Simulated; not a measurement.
W4+, configuration [Xe] 4f14 5d2.

All-electron calculation, Dirac Kohn-Sham, OLYP, spin-unpolarised, spherical densities, finite nucleus; open shells fill j = l - 1/2 first; Fermi nuclear charge, rms radius 5.3658 fm. Program: a radial shooting solver on a logarithmic mesh with Libxc functionals.

Energy parts (eV):
| part | energy |
|---|---|
| total | -439899.11 |
| kinetic | 495369.72 |
| electron-nucleus | -1095535.92 |
| Hartree | 169242.26 |
| exchange-correlation | -8975.17 |

Orbitals (lengths in bohr, moments of r in powers of bohr; r(90%) holds 90 % of the orbital's charge):
orbital	occ.	eigenvalue (eV)	<1/r>	r(90%)	small-component weight
1s1/2	2	-69409.57	87.03	0.0334	7.78e-02
2s1/2	2	-12015.15	21.18	0.120	1.76e-02
2p1/2	2	-11495.00	21.15	0.106	1.77e-02
2p3/2	4	-10142.64	17.77	0.116	1.60e-02
3s1/2	2	-2801.410	7.776	0.295	5.81e-03
3p1/2	2	-2569.202	7.694	0.287	5.76e-03
3p3/2	4	-2276.618	6.819	0.307	5.26e-03
3d3/2	4	-1885.123	6.714	0.280	5.15e-03
3d5/2	6	-1821.396	6.508	0.285	5.01e-03
4s1/2	2	-612.4702	3.269	0.646	1.92e-03
4p1/2	2	-516.0505	3.160	0.661	1.83e-03
4p3/2	4	-448.1540	2.855	0.709	1.64e-03
4d3/2	4	-289.6175	2.641	0.756	1.44e-03
4d5/2	6	-277.0855	2.568	0.773	1.39e-03
4f5/2	6	-78.3480	2.110	0.990	9.89e-04
4f7/2	8	-76.0865	2.079	1.01	9.67e-04
5s1/2	2	-122.0332	1.275	1.52	4.35e-04
5p1/2	2	-93.0424	1.153	1.67	3.63e-04
5p3/2	4	-82.7500	1.051	1.80	3.16e-04
5d3/2	2	-43.9772	0.7842	2.47	1.81e-04
5d5/2	0	-42.8771	0.7637	2.53	1.73e-04
6s1/2	0	-38.1782	0.5119	3.55	9.03e-05
6p1/2	0	-31.2070	0.4477	4.01	7.12e-05
6p3/2	0	-29.5229	0.4223	4.20	6.54e-05

The highest occupied level is 5d3/2 at -43.977 eV. The density falls to 0.001 e/bohr^3 at r = 3.15 bohr. For comparison, the ionisation energy in NIST's Atomic Spectra Database is 51.6 eV (semi-empirical). In exact Kohn-Sham theory the highest level is minus the ionisation energy, but local and semilocal functionals leave it too shallow, through self-interaction and a potential that decays too fast; potentials with the right tail come closer. Summed over all electrons, <r^2> = 30.95 bohr^2, which gives a Langevin (diamagnetic) susceptibility term of -24.5 x 10^-6 cm^3/mol. The electron density at the nucleus is 1.425e+06 e/bohr^3.

Beside tabulated values, note that spin-unpolarised runs miss the spin-polarisation part of the exchange energy of open shells.

The calculation behind this needed 0.2 s of wall time on one thread (processor not recorded).
